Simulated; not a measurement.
All-electron atom: Ra I in [Rn] 7s2. Calculated with a radial shooting solver on a logarithmic mesh with Libxc functionals: scalar-relativistic Kohn-Sham, exchange-only B88, spin-polarised, spherical densities, finite nucleus; Fermi nuclear charge, rms radius 5.7211 fm.

Normalised radial functions P(r) = r R(r), r in bohr:

r,6s,6p
0.001521,0.0696,0.0031
0.0018,0.0767,0.0041
0.002112,0.0837,0.0053
0.002498,0.0911,0.0069
0.002932,0.0978,0.0089
0.003468,0.1043,0.0116
0.00407,0.1095,0.0149
0.004814,0.1132,0.0193
0.005649,0.1144,0.0246
0.006683,0.1123,0.0314
0.007842,0.1062,0.0395
0.009277,0.0945,0.0497
0.01089,0.0773,0.0613
0.01288,0.0522,0.0751
0.01511,0.0215,0.0898
0.01788,-0.0173,0.1058
0.02098,-0.0584,0.1204
0.02482,-0.1025,0.1329
0.02912,-0.1398,0.1395
0.03445,-0.1666,0.1371
0.04043,-0.1725,0.1224
0.04782,-0.1501,0.0906
0.05612,-0.0976,0.0437
0.06639,-0.0124,-0.0207
0.07791,0.0856,-0.0888
0.09216,0.1823,-0.1532
0.1082,0.2386,-0.1900
0.1279,0.2294,-0.1836
0.1501,0.1414,-0.1240
0.1776,-0.0204,-0.0104
0.2084,-0.1941,0.1205
0.2465,-0.3228,0.2353
0.2893,-0.3285,0.2750
0.3422,-0.1831,0.2106
0.4016,0.0638,0.0531
0.4751,0.3368,-0.1628
0.5575,0.4940,-0.3409
0.6595,0.4603,-0.4182
0.774,0.2258,-0.3435
0.9156,-0.1589,-0.1179
1.074,-0.5372,0.1786
1.271,-0.8243,0.4875
1.492,-0.9290,0.7046
1.764,-0.8644,0.8059
2.07,-0.6900,0.7781
2.449,-0.4670,0.6516
2.874,-0.2782,0.4870
3.4,-0.1376,0.3167
3.99,-0.0598,0.1862
4.72,-0.0205,0.0930
5.539,-0.0060,0.0414
6.552,-0.0013,0.0148
7.689,-0.0002,0.0046
9.096,0.0000,0.0011
10.67,0.0000,0.0002
12.63,0.0000,0.0000
14.82,0.0000,0.0000
17.53,0.0000,0.0000

6s: eigenvalue -33.927 eV, 5 radial nodes at r = 0.0166, 0.0678, 0.174, 0.387, 0.858 bohr, <r> = 1.68 bohr, 90 % of the charge inside 2.39 bohr. 6p: eigenvalue -15.638 eV, 4 radial nodes at r = 0.0631, 0.180, 0.419, 0.978 bohr, <r> = 2.10 bohr, 90 % of the charge inside 3.07 bohr.

Run time: the calculation behind this needed 0.35 s on one thread (processor not recorded).
